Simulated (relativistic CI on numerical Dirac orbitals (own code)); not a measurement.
**One change at a time: Db96+**

Base calculation: Dirac-Coulomb-Breit CI, orbitals from a KLI potential per configuration, model QED (radiative potential, 1s self-energy scaled to tabulated hydrogen-like ionisation energies), unscaled Slater integrals.

Configurations in the expansion (outside the closed core 1s2): 2s²2p⁵, 2s2p⁶, 2s²2p⁴3s, 2s²2p⁴3p, 2s²2p⁴3d, 2p⁶3s, 2p⁶3p, 2s2p⁵3s, 2p⁶3d, 2s2p⁵3p, 2s²2p⁴4s, 2s2p⁵3d, 2s²2p⁴4p, 2s²2p⁴4d, 2s²2p⁴4f, 2s²2p³3s². Levels of other configurations are missing.

Variants: (1) valence Slater integrals scaled by 0.9. Shifts of the energy above 2s²2p⁵ ²P°3/2, in eV, for the lowest level and the first level of each name with at least 55 % of one term (blank where a level changes its place among those of its configuration and J or its character, or is not in the variant):

```
          Level     Base  Δ(1)
  2s²2p⁵ ²P°3/2      0.0   0.0
  2s²2p⁵ ²P°1/2   7720.8  +0.5
    2s2p⁶ ²S1/2   8570.3  +0.4
 2s²2p⁴3s ⁴P5/2  16602.9  +1.7
 2s²2p⁴3s ²P3/2  16621.8   0.0
 2s²2p⁴3s ²S1/2  16716.9  -6.8
2s²2p⁴3p ²P°1/2  16953.2  -4.7
2s²2p⁴3p ⁴D°7/2  19058.7  +1.8
 2s²2p⁴3d ²D3/2  19396.3  -6.7
 2s²2p⁴3d ⁴F9/2  19724.7  +2.4
 2s²2p⁴3d ²P1/2  19749.2  +0.7
 2s²2p⁴3s ⁴P3/2  24365.9  +3.7
 2s²2p⁴3s ²D5/2  24379.4  -0.3
 2s²2p⁴3s ²P1/2  24381.6  +2.0
 2s²2p⁴3s ²D3/2  24393.0  -1.2
 2s²2p⁴4s ⁴P5/2  24783.2  +1.2
 2s²2p⁴4s ²P3/2  24789.5  +0.7
 2s²2p⁴4s ²S1/2  24893.6  -7.0
2s²2p⁴4p ²P°1/2  24989.0  -6.4
 2s2p⁵3s ⁴P°5/2  25092.0  +7.1
 2s2p⁵3s ²P°3/2  25144.3  +2.3
 2s2p⁵3s ²P°1/2  25254.1  -7.5
```

At this charge energies of transitions that change n are usually good to better than 1 %, and those within a shell (Δn = 0) to a few per cent.

Ionisation energy from the two ground configurations alone: base 34260.4 eV. The NIST ASD value (theoretical) is 34300 eV.

LS names give the leading component of a level, which can be under half, so a name can repeat, a term be missing and a line seem to break the LS rules.

Of two timed runs behind this, the shorter took 0.66 s of wall time and the longer 0.71 s, on one thread (processor not recorded).
